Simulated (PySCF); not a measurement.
C4H6O2 (SMILES C=CC(=O)OC), singlet, at a GFN2-xTB geometry; M062X/6-31G, IEF-PCM(n-hexane) run with PySCF.

Here is a job for PySCF.
```python
from pyscf import gto, scf, dft, solvent

mol = gto.Mole()
mol.atom = '''
    C     2.43999403   -0.43186569    0.12490280
    C     1.19242815   -0.83771609   -0.05924976
    C     0.05999922    0.10895034    0.02602316
    O     0.14454880    1.28855608    0.25965286
    O    -1.10562767   -0.52062169   -0.19409518
    C    -2.27044458    0.28774377   -0.13812787
    H     2.64464545    0.60427465    0.34122226
    H     3.27958791   -1.10296251    0.06758720
    H     0.92808602   -1.86104186   -0.27819295
    H    -2.36643851    0.74647486    0.84834662
    H    -2.21854129    1.07982212   -0.88826047
    H    -3.11056956   -0.37271632   -0.33645409
'''
mol.basis = '6-31g'
mol.verbose = 3
mol.build()

mf = dft.RKS(mol)
mf.xc = 'm062x'
mf = mf.PCM()
mf.with_solvent.method = 'IEF-PCM'
mf.with_solvent.eps = 1.8819
mf.with_solvent.r_probe = 0.5
mf.kernel()
mf.analyze()
```

### Question
What does PySCF print? Leave out banner, timings and long lists.

### Answer

```
WARN: PCM is an experimental feature. It is still in testing.
Features and APIs may be changed in the future.

converged SCF energy = -306.23276776898
**** MO energy ****
MO #1   energy= -19.6893467178281  occ= 2
MO #2   energy= -19.6399208458927  occ= 2
MO #3   energy= -10.6928882282627  occ= 2
MO #4   energy= -10.5986824645504  occ= 2
MO #5   energy= -10.5650003415517  occ= 2
MO #6   energy= -10.5633160801371  occ= 2
MO #7   energy= -1.26035738879491  occ= 2
MO #8   energy= -1.16403035258955  occ= 2
MO #9   energy= -0.904728185831551 occ= 2
MO #10  energy= -0.834753398008263 occ= 2
MO #11  energy= -0.714909992076808 occ= 2
MO #12  energy= -0.640102457803647 occ= 2
MO #13  energy= -0.600599452202698 occ= 2
MO #14  energy= -0.574255248309215 occ= 2
MO #15  energy= -0.56168891007652  occ= 2
MO #16  energy= -0.525581716494987 occ= 2
MO #17  energy= -0.490699989843532 occ= 2
MO #18  energy= -0.480368752067659 occ= 2
MO #19  energy= -0.453077275949531 occ= 2
MO #20  energy= -0.424587506013051 occ= 2
MO #21  energy= -0.372159275293035 occ= 2
MO #22  energy= -0.356591511869313 occ= 2
MO #23  energy= -0.345781065694651 occ= 2
MO #24  energy= -0.00692661531307515 occ= 0
MO #25  energy= 0.131345120873261  occ= 0
MO #26  energy= 0.156513252607124  occ= 0
MO #27  energy= 0.167173962996534  occ= 0
MO #28  energy= 0.185583597440006  occ= 0
MO #29  energy= 0.193374975741127  occ= 0
MO #30  energy= 0.208286852425015  occ= 0
MO #31  energy= 0.220465825644878  occ= 0
 ** Mulliken atomic charges  **
charge of    0C =     -0.18484
charge of    1C =     -0.14659
charge of    2C =      0.44954
charge of    3O =     -0.44081
charge of    4O =     -0.33327
charge of    5C =     -0.13310
charge of    6H =      0.13691
charge of    7H =      0.13202
charge of    8H =      0.13458
charge of    9H =      0.12486
charge of   10H =      0.12484
charge of   11H =      0.13586
Dipole moment(X, Y, Z, Debye): -0.31911, -1.40616, -0.29691
```
